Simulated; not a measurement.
Values are calculated unless marked as measured or tabulated.
Species: Sg+. Configuration: [Rn] 5f14 6d3 7s2 (the NIST ground configuration).

Code: a radial shooting solver on a logarithmic mesh with Libxc functionals. Model: Dirac Kohn-Sham, BLYP, spin-unpolarised, spherical densities, finite nucleus; open shells fill j = l - 1/2 first; Fermi nuclear charge, rms radius 5.97 fm (estimated from 0.836 A^(1/3) + 0.57 fm).

Energy parts (hartree):
| part | energy |
|---|---|
| total | -40747.0085 |
| kinetic | 54961.9787 |
| electron-nucleus | -109854.0074 |
| Hartree | 14775.2186 |
| exchange-correlation | -630.1984 |

Orbitals (lengths in bohr, moments of r in powers of bohr; r(max) is where P^2 peaks):
| orbital | occ. | eigenvalue (hartree) | r(max) | <r^4> | small-component weight |
|---|---|---|---|---|---|
| 1s1/2 | 2 | -6068.642 | 0.006081 | 8.827e-08 | 1.79e-01 |
| 2s1/2 | 2 | -1201.054 | 0.03845 | 0.00001101 | 4.35e-02 |
| 2p1/2 | 2 | -1166.895 | 0.02596 | 5.921e-06 | 4.40e-02 |
| 2p3/2 | 4 | -873.9145 | 0.03692 | 0.00001509 | 3.45e-02 |
| 3s1/2 | 2 | -316.6632 | 0.1098 | 0.0003930 | 1.52e-02 |
| 3p1/2 | 2 | -300.3081 | 0.1004 | 0.0003217 | 1.53e-02 |
| 3p3/2 | 4 | -230.3736 | 0.1218 | 0.0006320 | 1.25e-02 |
| 3d3/2 | 4 | -204.7139 | 0.09253 | 0.0003852 | 1.24e-02 |
| 3d5/2 | 6 | -191.9643 | 0.09792 | 0.0004605 | 1.17e-02 |
| 4s1/2 | 2 | -87.52162 | 0.2431 | 0.007494 | 5.83e-03 |
| 4p1/2 | 2 | -79.69442 | 0.2377 | 0.007322 | 5.74e-03 |
| 4p3/2 | 4 | -60.22237 | 0.2774 | 0.01318 | 4.66e-03 |
| 4d3/2 | 4 | -47.96006 | 0.2636 | 0.01279 | 4.44e-03 |
| 4d5/2 | 6 | -44.64129 | 0.2741 | 0.01483 | 4.20e-03 |
| 4f5/2 | 6 | -28.49544 | 0.2262 | 0.01285 | 3.85e-03 |
| 4f7/2 | 8 | -27.54312 | 0.2307 | 0.01377 | 3.76e-03 |
| 5s1/2 | 2 | -21.42613 | 0.4889 | 0.1149 | 2.12e-03 |
| 5p1/2 | 2 | -18.05310 | 0.4957 | 0.1287 | 2.01e-03 |
| 5p3/2 | 4 | -12.73947 | 0.5726 | 0.2343 | 1.58e-03 |
| 5d3/2 | 4 | -7.81614 | 0.5984 | 0.3350 | 1.35e-03 |
| 5d5/2 | 6 | -7.04426 | 0.6214 | 0.3957 | 1.26e-03 |
| 6s1/2 | 2 | -3.60208 | 1.001 | 2.457 | 5.54e-04 |
| 6p1/2 | 2 | -2.50949 | 1.067 | 3.625 | 4.63e-04 |
| 6p3/2 | 4 | -1.58755 | 1.277 | 8.218 | 3.10e-04 |
| 5f5/2 | 6 | -1.44710 | 0.6978 | 1.387 | 8.01e-04 |
| 5f7/2 | 8 | -1.31115 | 0.7124 | 1.580 | 7.63e-04 |
| 7s1/2 | 2 | -0.50860 | 2.463 | 120.4 | 7.80e-05 |
| 6d3/2 | 3 | -0.45090 | 1.658 | 47.59 | 1.41e-04 |
| 6d5/2 | 0 | -0.39400 | 1.768 | 64.88 | 1.20e-04 |

The highest occupied level is 6d3/2 at -12.270 eV. Summed over all electrons, <r^2> = 72.02 bohr^2, which gives a Langevin (diamagnetic) susceptibility term of -57 x 10^-6 cm^3/mol. The electron density at the nucleus is 2.053e+07 e/bohr^3.

The run behind this took 0.28 s (wall time) on one thread (processor not recorded).
